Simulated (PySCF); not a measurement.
CH7Si2, charge +1, singlet, geometry from GFN2-xTB (a state made from the parent by changing its charge). Base run: DF-CAMB3LYP/3-21G in PySCF.

PySCF was given this input:
```python
from pyscf import gto, scf, dft

mol = gto.Mole()
mol.atom = '''
    Si    1.62280007    0.32618067   -0.17623239
    C     0.09040904   -0.65242915   -0.48398926
    Si   -1.58603778   -0.01079741    0.38995430
    H     2.51182402    0.05970320    0.94661269
    H     2.00416292    1.46640307   -0.99879399
    H    -0.13260622   -0.69193655   -1.55384696
    H     0.22063429   -1.68534582   -0.14905943
    H    -2.60247708   -0.97497741   -0.00818832
    H    -1.78291980    1.33434507   -0.14118041
    H    -1.27574459   -0.00898211    1.81628538
'''
mol.basis = '3-21g'
mol.charge = 1
mol.verbose = 4
mol.build()

mf = dft.RKS(mol)
mf.xc = 'camb3lyp'
mf = mf.density_fit(auxbasis='def2-universal-jkfit')
mf.kernel()
```

The base run was repeated with changes; each row names its change, and settings that it needs were set with it.

```
change                 basis functions      E (Eh)  HOMO (eV)  HOMO-LUMO gap (eV)  core-seconds (rough)
---------------------  ---------------  ----------  ---------  ------------------  --------------------
base                                49  -617.64428     -15.70                7.98                     4
basis = LANL2DZ                     39   -49.67817     -15.77                7.91                     3
basis = 6-31G*                      64  -620.91766     -15.60                8.05                     5
basis = def2-SV(P)                  64  -620.72975     -15.70                8.09                     5
basis = pcseg-1                     85  -620.92925     -15.67                8.04                     8
basis = def2-SVP                    85  -620.74422     -15.66                8.06                     5
basis = cc-pVDZ                     85  -620.94940     -15.61                8.04                     9
basis = cc-pV(D+d)Z                 95  -620.96143     -15.62                8.06                     7
basis = 6-311G**                   112  -620.98771     -15.66                8.06                     6
basis = 6-311+G(2d,p)              139  -620.99481     -15.65                8.10                    10
basis = def2-TZVPD                 186  -620.99880     -15.64                8.10                    10
basis = pc-2                       196  -621.01627     -15.65                8.08                    20
basis = cc-pVTZ                    196  -621.00110     -15.65                8.09                    10
```

Totals compare only among sets that treat the same electrons; sets with core potentials leave the core out.
